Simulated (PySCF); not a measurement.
# What settings do to a single point of Eu(Cp)3

The sound run of Eu(Cp)3 (singlet in the valence; each metal's 4f electrons, 6 of them, lie in its core potential, out of spins and levels) uses PySCF 2.14.0, RKS r2SCAN, Eu lcecp-1-SVP with ECP52, C def2-SVP, H def2-SVP; non-relativistic Hamiltonian with scalar-relativistic core potentials where named; density fitting; no spin-orbit coupling, grid (50, 194), threshold 1e-8 Eh and 55 cycles, at the relaxed geometry:

```xyz
31

Eu    0.0000    0.0000    0.0000
C     2.4984   -1.2166    0.0000
C     2.4695   -0.3845   -1.1470
C     2.4622    0.9711   -0.7077
C     2.4622    0.9711    0.7077
C     2.4695   -0.3845    1.1470
H     2.5252   -2.3063    0.0000
H     2.5069   -0.7224   -2.1856
H     2.4748    1.8521   -1.3518
H     2.4748    1.8521    1.3518
H     2.5069   -0.7224    2.1856
C    -0.1956    2.7720    0.0000
C    -0.9018    2.3308   -1.1470
C    -2.0721    1.6468   -0.7077
C    -2.0721    1.6468    0.7077
C    -0.9018    2.3308    1.1470
H     0.7347    3.3401    0.0000
H    -0.6279    2.5322   -2.1856
H    -2.8413    1.2172   -1.3518
H    -2.8413    1.2172    1.3518
H    -0.6279    2.5322    2.1856
C    -2.3028   -1.5553    0.0000
C    -1.5677   -1.9464   -1.1470
C    -0.3901   -2.6179   -0.7077
C    -0.3901   -2.6179    0.7077
C    -1.5677   -1.9464    1.1470
H    -3.2599   -1.0337    0.0000
H    -1.8790   -1.8098   -2.1856
H     0.3666   -3.0693   -1.3518
H     0.3666   -3.0693    1.3518
H    -1.8790   -1.8098    2.1856
```

There Eu1 has a Mulliken charge of 0.72 e and the dipole about the centre of mass is 0.00 D. Each run below changes one thing and starts from free metal ions and neutral atoms unless it says otherwise; with 55 cycles, smearing, a level shift and second-order steps follow where DIIS fails, and their cycles count. Energy shifts count from the sound run. On f atoms grids over 110 angular points are at least (60, 302).

| change | outcome | cycles | energy shift (eV) | largest force component (eV/Å) | charge on Eu1 (e) | dipole about the centre of mass (D) |
| --- | --- | --- | --- | --- | --- | --- |
| start from a density of up to 30 smeared cycles (not counted) | converged | 8 | 0.0000 | 0.01 | 0.71 | 0.00 |
| all coordinates × 1.05 | converged | 9 | 2.51 | 1.69 | 0.87 | 0.00 |

(1) One further run converged with energy shift (eV) 53.50, largest force component (eV/Å) 144.16, charge on Eu1 (e) 0.08, dipole about the centre of mass (D) 1.67. Which change was it?
A. grid (30, 86)
B. C13 put 1.1 Å from Eu1, limit 75 cycles
C. spin (2S) set to 1, limit 78 cycles

(2) And the other changes listed?

Unsound on purpose, so not properties of the compound: C13 put 1.1 Å from Eu1, limit 75 cycles.

Forces carry noise of the integration grid, about 0.01 to 0.03 eV/Å.

No frequency check is given that shows the relaxed geometry to be a minimum. An lcecp potential fixes the number of 4f electrons, so in runs with it no electron can move into or out of that shell.

## Answers

(1) B.

(2) 
```tsv
change	outcome	cycles	energy shift (eV)	largest force component (eV/Å)	charge on Eu1 (e)	dipole about the centre of mass (D)
spin (2S) set to 1, limit 78 cycles	refused	–	–	–	–	–
grid (30, 86)	converged	9	-0.27	0.14	0.73	0.01
```

Run times: 6 of the runs behind this (PySCF; inputs of 31 atoms) needed 23 s to 4.6 min of wall time each (median 46 s), on 8 threads of Arm Neoverse V1. The hosts were shared with other jobs.
